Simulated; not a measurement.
`CNB(C)Cl` and `CB(Cl)Cl` differ in one atom or group.

PBE0-D4/def2-TZVP geometries, multiplicity 1. Each molecule was computed in one conformer, which needn't be the lowest.

```json
{"property": "LUMO energy (PBE/def2-TZVPP) / eV", "`CNB(C)Cl`": "-0.23"}
{"property": "LUMO energy (ωB97M-V/def2-TZVPP) / eV", "`CNB(C)Cl`": "1.99"}
{"property": "size of the dipole moment (B3LYP/def2-TZVPP) / D", "`CNB(C)Cl`": "2.62"}
{"property": "LUMO energy (PBE0/def2-TZVPP) / eV", "`CNB(C)Cl`": "0.75"}
{"property": "zero-point energy (PBE0-D4/def2-TZVP) / kJ/mol", "`CNB(C)Cl`": "257.5"}
{"property": "LUMO energy (B3LYP/def2-TZVPP) / eV", "`CNB(C)Cl`": "0.42"}
```

Q: Give the same properties after the change, and the shifts. (Estimate.)

A: the program gave:
```
                                        property  `CB(Cl)Cl`   shift
               LUMO energy (PBE/def2-TZVPP) / eV       -2.17   -1.94
           LUMO energy (ωB97M-V/def2-TZVPP) / eV        0.90   -1.09
size of the dipole moment (B3LYP/def2-TZVPP) / D        1.39   -1.23
              LUMO energy (PBE0/def2-TZVPP) / eV       -1.21   -1.96
  zero-point energy (PBE0-D4/def2-TZVP) / kJ/mol       112.8  -144.7
             LUMO energy (B3LYP/def2-TZVPP) / eV       -1.40   -1.82
```

With PBE0 the HOMO falls by 1.29 eV and the LUMO falls by 1.96 eV, so the gap narrows by about 0.67 eV. PBE moves the HOMO by -1.18 eV and ωB97M-V by -1.26 eV. The zero-point energy changes by -144.7 kJ/mol with -15 modes. Dipoles are sizes alone; their direction can turn.

B3LYP here is the variant with VWN-RPA as its local correlation; programs differ in this.

Positive LUMOs are unbound, so they and the gaps depend on the basis.

Wall times of runs on species here (7 to 12 atoms): PBE0-D4/def2-TZVPP single point (2 runs), 1.6 to 2.7 s each; B97M-V/def2-TZVPP single point (2 runs), 5.5 to 9 s each; wB97M-V/def2-TZVPP single point (2 runs), 6.5 to 10 s each; PBE0-D4/def2-TZVP relaxation (2 runs), 21 to 51 s each; PBE0-D4/def2-TZVP vibrational analysis (2 runs), 52 s to 2.7 min each. They ran on 4 threads of Arm Neoverse V1 or Arm Neoverse V2. The hosts were shared with other jobs. The program was a development build.
